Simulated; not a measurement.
System: AlOBr, net charge 0, singlet state. SMILES: [O]=[Al][Br]
Geometry: optimised at B3LYP-D3(BJ)/def2-TZVP.

Wanted: vertical electron affinity (to the doublet state of charge -1; a negative value means that the extra electron is unbound and the number depends on the basis; each state is the SCF solution reached for its spin), in eV. Correlated levels leave the core frozen; radicals and triplets are spin-unrestricted; no spin-orbit term is included. The frozen core is the preceding noble-gas configuration, with the filled d and f shells of earlier blocks. No relativistic terms. Anions need diffuse functions: plain sets have none, and the def2-D sets add few, on some elements no p functions. 

| level | program | vertical electron affinity (eV) |
|---|---|---|
| SVWN5/def2-TZVPD | unnamed code | 1.28 |
| PBE/def2-TZVPD | unnamed code | ? |
| r2SCAN/def2-TZVPD | unnamed code | 1.09 |
| B3LYP/def2-TZVPD | unnamed code | ? |
| PBE0/def2-TZVPD | unnamed code | 1.09 |
| BHLYP/def2-TZVPD | unnamed code | 0.96 |
| CAM-B3LYP/def2-TZVPD | unnamed code | 1.11 |
| wB97M-V/def2-TZVPD | unnamed code | 1.00 |
| wB97X-V/def2-TZVPD | unnamed code | ? |
| wB97X/def2-TZVPD | unnamed code | 0.92 |
| CCSD/def2-SVPD | unnamed code | 0.82 |
| CCSD/def2-TZVPPD | unnamed code | ? |
| CCSD(T)/def2-SVPD | unnamed code | 0.85 |
| CCSD(T)/def2-TZVPPD | unnamed code | 0.92 |

Question: Fill in the missing entries.

Answer: 
- PBE/def2-TZVPD, vertical electron affinity (eV): 1.12
- B3LYP/def2-TZVPD, vertical electron affinity (eV): 1.13
- wB97X-V/def2-TZVPD, vertical electron affinity (eV): 0.91
- CCSD/def2-TZVPPD, vertical electron affinity (eV): 0.87
